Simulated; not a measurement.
Consider the β-hydride elimination: `CO[Si](O)(O)O` → `O[SiH](O)O` + `C=O`.

Computed with an electronic-structure code on PBE0-D4/def2-TZVP structures; ΔE is electronic, products minus reactants. CCSD(T)/CBS adds triple-zeta CCSD(T) − MP2 to the extrapolated MP2 energy (def2 sets, frozen cores). This one scheme is used for every species. DFT in def2-TZVPP. One conformer a species, not always the lowest.

Is it downhill or uphill in electronic energy at CCSD(T)/CBS, and by how much? (Best estimate.)

The calculation gave: Uphill: ΔE = +218.8 kJ/mol.

What do these levels give: r2SCANh-D4, CCSD/def2-SVP, HF/def2-TZVPP, SCS-MP2/def2-TZVPP, CCSD/def2-TZVPP, MP2/CBS(def2)? (Best estimate.)

Computed: r2SCANh-D4 229.9, CCSD/def2-SVP 191.0, HF/def2-TZVPP 200.6, SCS-MP2/def2-TZVPP 208.4, CCSD/def2-TZVPP 214.4, MP2/CBS(def2) 226.2 kJ/mol.

Largest T1 diagnostic among the species: 0.015.

The D4 term adds +15.0 kJ/mol with B3LYP and +8.2 kJ/mol with PBE0; it sums over pairs of atoms, weighted by their polarisabilities, and B3LYP, whose exchange is more repulsive, gets the larger term. In def2-TZVPP, CCSD(T) changes the Hartree–Fock value by +12.2 kJ/mol (the triples alone add −1.5 kJ/mol) and MP2 changes it by +19.6 kJ/mol. Leaving LDA and LC-ωPBE aside and taking each functional with its dispersion term where it has one, the values, not all of them listed here, spread over 43.0 kJ/mol, from BLYP-D4 to r2SCAN0-D4. LDA lies +53.9 kJ/mol from PBE without D4.

B3LYP here is the variant with VWN-RPA as its local correlation; programs differ in this.

Wall times of runs on species here (4 to 12 atoms): BLYP-D4/def2-TZVPP single point (3 runs), 0.35 to 2.2 s each; PBE0-D4/def2-TZVPP single point (3 runs), 0.35 to 3.4 s each; r2SCANh-D4/def2-TZVPP single point (3 runs), 0.7 to 6 s each; PBE0-D4/def2-TZVP vibrational analysis (3 runs), 4 s to 3.2 min each. They ran on 2 to 4 threads of Arm Neoverse V2 (where recorded). Some hosts were shared with other jobs. The program was a development build.
